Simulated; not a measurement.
Two members of one family (Oligo(3-methylthiophene), donor-acceptor), computed with an electronic-structure code in the gas phase. The two geometries come from different levels. Binding counts from free atoms in the multiplicity of their measured ground term, without zero-point energy. Sets without diffuse functions give affinities that are too small. A dash marks a value that wasn't run or was left out as unsound. The structures are stationary points that may keep the symmetry of their start. Remarks come from the PBE and PBE0 runs and from stability tests at other levels; not every state was tested. A HOMO above zero means that the electron is unbound at that level and held by the basis, or that self-interaction error raises the level; the energy of removing that electron tells which.

First: Cc1cc(-c2sc(-c3sc(N(C)C)cc3C)cc2C)sc1C#N (singlet, charge 0, r2SCAN-D4/def2-SVP geometry).

Cartesian coordinates in Å:
```
C -1.918 -5.860 2.662
C -2.324 -4.431 2.482
C -1.544 -3.449 1.832
C -2.126 -2.181 1.779
C -1.580 -0.996 1.181
S -0.024 -1.106 0.384
C -0.034 0.586 -0.052
C 1.027 1.206 -0.790
S 0.836 2.896 -1.248
C 2.393 2.923 -2.038
N 2.864 4.073 -2.609
C 4.074 3.980 -3.399
C 1.959 5.178 -2.837
C 3.006 1.676 -1.962
C 2.246 0.709 -1.255
C 2.723 -0.697 -1.050
C -1.207 1.178 0.415
C -2.083 0.309 1.102
C -3.390 0.761 1.678
S -3.691 -2.207 2.557
C -3.533 -3.904 2.938
C -4.557 -4.583 3.626
N -5.403 -5.154 4.197
H -1.778 -6.353 1.686
H -0.961 -5.930 3.203
H -2.675 -6.424 3.224
H -0.561 -3.658 1.403
H 3.937 3.377 -4.320
H 4.881 3.520 -2.806
H 4.397 4.991 -3.683
H 2.538 6.067 -3.122
H 1.215 4.968 -3.631
H 1.413 5.417 -1.910
H 3.976 1.454 -2.405
H 2.054 -1.429 -1.531
H 3.729 -0.828 -1.476
H 2.770 -0.961 0.019
H -1.428 2.238 0.261
H -4.243 0.226 1.226
H -3.537 1.836 1.503
H -3.441 0.585 2.766
```

| level | HOMO (eV) | LUMO (eV) | gap (eV) | vertical IE (eV) | vertical EA (eV) | vertical triplet (eV) | binding per atom (eV) |
| --- | --- | --- | --- | --- | --- | --- | --- |
| PBE-D4/def2-SVP | -4.25 | -2.40 | 1.84 | – | – | – | 5.02 |
| PBE-D4/def2-TZVP | -4.34 | -2.52 | 1.81 | 6.08 | 0.89 | 1.72 | 4.96 |
| r2SCAN-D4/def2-TZVP | -4.45 | -2.48 | 1.97 | – | – | – | 4.79 |
| PBE0-D4/def2-SVP | -5.07 | -1.90 | 3.17 | – | – | – | 4.90 |
| PBE0-D4/def2-TZVP | -5.09 | -1.96 | 3.13 | 6.25 | 0.88 | 1.84 | 4.84 |

Remarks: HOMO above zero (-1 doublet).

Second: Cc1cc(-c2sc(-c3sc(-c4sc(N(C)C)cc4C)cc3C)cc2C)sc1C#N (singlet, charge 0, PBE-D4/def2-SVP geometry).

Cartesian coordinates in Å:
```
C -7.4706 -0.4008 4.7877
C -6.1425 -0.6834 4.1487
C -5.7210 -0.1576 2.8991
C -4.4348 -0.5500 2.5104
C -3.6834 -0.2127 1.3265
S -1.9383 -0.4011 1.3237
C -1.8030 0.1427 -0.3381
C -0.5121 0.2213 -0.9687
S 0.9358 0.2123 0.0264
C 1.9964 0.2837 -1.3703
C 3.4283 0.2899 -1.2576
S 4.3768 0.2907 -2.7491
C 5.8881 0.3064 -1.8595
N 7.0894 0.3514 -2.5253
C 7.1270 0.0885 -3.9500
C 8.3011 0.1924 -1.7465
C 5.6532 0.2823 -0.4834
C 4.2722 0.2836 -0.1374
C 3.7905 0.2703 1.2856
C 1.2240 0.3273 -2.5371
C -0.1781 0.2926 -2.3333
C -1.1708 0.3039 -3.4595
C -3.0733 0.4473 -0.8385
C -4.1379 0.2508 0.0804
C -5.5771 0.5032 -0.2702
S -3.7318 -1.6128 3.7138
C -5.1557 -1.4942 4.7270
C -5.2218 -2.1695 5.9657
N -5.2881 -2.7288 7.0002
H -7.5616 -0.8959 5.7728
H -7.6162 0.6900 4.9338
H -8.3034 -0.7559 4.1455
H -6.3351 0.5336 2.3115
H 6.3486 0.6895 -4.4677
H 8.1100 0.3930 -4.3560
H 6.9548 -0.9851 -4.2050
H 9.1785 0.3924 -2.3898
H 8.4066 -0.8315 -1.3125
H 8.3192 0.9194 -0.9084
H 6.4517 0.2621 0.2682
H 3.1935 -0.6399 1.5107
H 4.6437 0.2975 1.9904
H 3.1370 1.1400 1.5090
H 1.6765 0.3776 -3.5380
H -0.6689 0.1152 -4.4280
H -1.6916 1.2822 -3.5416
H -1.9543 -0.4691 -3.3204
H -3.2383 0.8334 -1.8520
H -5.9520 1.4499 0.1759
H -5.7057 0.5828 -1.3657
H -6.2356 -0.3111 0.0962
```

Task: Estimate how these quantities change from the first to the second (second minus first).

Result: 
```csv
level,Δ HOMO (eV),Δ LUMO (eV),Δ gap (eV),Δ vertical IE (eV),Δ vertical EA (eV),Δ vertical triplet (eV),Δ binding per atom (eV)
PBE-D4/def2-SVP,0.11,-0.18,-0.30,–,–,–,0.04
PBE-D4/def2-TZVP,0.12,-0.18,-0.30,-0.28,0.35,-0.20,0.04
r2SCAN-D4/def2-TZVP,0.13,-0.19,-0.32,–,–,–,0.04
PBE0-D4/def2-SVP,0.15,-0.21,-0.36,–,–,–,0.04
PBE0-D4/def2-TZVP,0.16,-0.20,-0.36,-0.26,0.31,-0.14,0.04
```

Remarks: HOMO above zero (-1 doublet).

Wall times: PBE0-D4/def2-SVP single point (2 runs, 41 to 51 atoms), 6.5 to 7 s each; PBE-D4/def2-SVP single point (2 runs, 41 to 51 atoms), 7 to 10 s each; PBE-D4/def2-TZVP single point (8 runs, 41 to 51 atoms), 10 to 21 s each; r2SCAN-D4/def2-TZVP single point (2 runs, 41 to 51 atoms), 11 to 17 s each; PBE0-D4/def2-TZVP single point (8 runs, 41 to 51 atoms), 10 s to 6 min each; r2SCAN-D4/def2-SVP relaxation (41 atoms), 33 s; PBE-D4/def2-SVP relaxation (51 atoms), 1.8 min. They ran on one NVIDIA H100 GPU, with 2 threads of AMD EPYC 7R13. Launch command: `dft run in.yaml --threads 2 --pin off --events-out ev --progress --plain --max-ram 32768MiB --backend cuda --devices 0, --max-vram 18GiB`. This isn't a like-for-like benchmark. The hosts and some GPUs were shared, and the program was a development build.
